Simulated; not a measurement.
All-electron atom: Rg I in [Rn] 5f14 6d10 7s1 (a chosen configuration; the ground configuration is not known). Calculated with a radial shooting solver on a logarithmic mesh with Libxc functionals: Dirac Kohn-Sham, PBEsol, spin-unpolarised, spherical densities, point nucleus.

Unscreened Slater integrals over Kohn-Sham orbitals (hartree). Large and small components are both included. Empty in this configuration: 7p1/2.

integral,value
"F0(6d5/2,6d5/2)",0.46898
"F2(6d5/2,6d5/2)",0.24175
"F4(6d5/2,6d5/2)",0.15922
"F0(6d5/2,6d3/2)",0.49069
"F2(6d5/2,6d3/2)",0.25310
"G2(6d5/2,6d3/2)",0.25150
"G4(6d5/2,6d3/2)",0.16634
"F0(6d5/2,7s1/2)",0.39430
"G2(6d5/2,7s1/2)",0.15189
"F0(6d5/2,6p3/2)",0.55263
"F2(6d5/2,6p3/2)",0.26358
"G1(6d5/2,6p3/2)",0.29761
"G3(6d5/2,6p3/2)",0.18573
"F0(6d5/2,7p1/2)",0.31543
"G3(6d5/2,7p1/2)",0.071042
"F0(6d3/2,6d3/2)",0.51570
"F2(6d3/2,6d3/2)",0.26892
"F0(6d3/2,7s1/2)",0.40564
"G2(6d3/2,7s1/2)",0.13551
"F0(6d3/2,6p3/2)",0.58944
"F2(6d3/2,6p3/2)",0.29496
"G1(6d3/2,6p3/2)",0.35231
"G3(6d3/2,6p3/2)",0.21972
"F0(6d3/2,7p1/2)",0.32109
"G1(6d3/2,7p1/2)",0.087304
"F0(7s1/2,7s1/2)",0.35438
"F0(7s1/2,6p3/2)",0.43331
"G1(7s1/2,6p3/2)",0.061732
"F0(7s1/2,7p1/2)",0.29575
"G1(7s1/2,7p1/2)",0.18211
"F0(6p3/2,6p3/2)",0.71021
"F2(6p3/2,6p3/2)",0.38826
"F0(6p3/2,7p1/2)",0.33387
"G2(6p3/2,7p1/2)",0.021127
"F0(7p1/2,7p1/2)",0.25927

Run time: the run behind this took 0.36 s on one thread of Arm Neoverse N1. The host was shared, so the time is rough.
